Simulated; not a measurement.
# Calibrating MP2/def2-TZVPP on O-containing radicals

The atomisation energy (no zero-point term) in kJ/mol of 7 O-containing radicals: x at MP2/def2-TZVPP, y at CCSD(T)/CBS estimate. Shapes, held fixed at every level: PBE0-D4/def2-TZVP. Flexible molecules stand in one conformer, not always the lowest. Programs: an electronic-structure code.

```
                         molecule  x (kJ/mol)  y (kJ/mol)
  Si2H5O2 (SMILES O[SiH2]O[SiH2])        3085        3126
         C3H5O (SMILES [CH2]OC=C)        3506        3536
   C2H6AlO (SMILES C[O][Al][CH3])        3579        3610
  Si2H5O3 (SMILES O[SiH]O[SiH2]O)        3704           ?
CH7O2Si2 (SMILES CO[Si](O)[SiH3])        4129        4197
     C2H7O2Si (SMILES CO[Si](C)O)        4546        4587
         C4H9O (SMILES [CH2]COCC)        5293        5356
```

**Question.** Fit y = c + s·x to the known rows and predict y for Si2H5O3.

**Answer.** 
1. Means of the 6 rows: x = 4023.00, y = 4068.7.
2. Σ(Δx)² = 3241934, Σ(Δx·Δy) = 3282863, so the slope is 3282863/3241934 = 1.0126.
3. Intercept: 4068.7 − (1.0126) × 4023.00 = -5.0. The largest residual of the fit is 21.
4. Si2H5O3: -5.0 + 1.0126 × 3704 = 3746 kJ/mol.

CCSD(T)/CBS estimate gives 3729 kJ/mol, so the prediction is off by +17 kJ/mol, within the largest residual. Uncorrected, MP2/def2-TZVPP misses it by -25 kJ/mol, and the other rows by 46 on average. The line overshoots: the miss goes from -25 to +17. Left out in turn, the other rows are missed by 13 kJ/mol on average, so much of the error is systematic among these molecules. Spin contamination: C3H5O (⟨S²⟩ up to 0.78). Open shells run unrestricted. The CBS estimate extrapolates MP2 from def2-TZVPP and def2-QZVPP and adds CCSD(T) − MP2 in the triple-zeta set, cores frozen.

Time and hardware: 7 of the runs behind this (CCSD(T)/def2-TZVPP single point; inputs of 9 to 14 atoms) took 11 s to 3.5 min of wall time each (median 14 s), on 2 to 4 threads of AMD EPYC 7R13 (where recorded), plus one NVIDIA H100 GPU for 4 of the runs. Some hosts and some GPUs were shared, so the times are rough. The program was a development build.
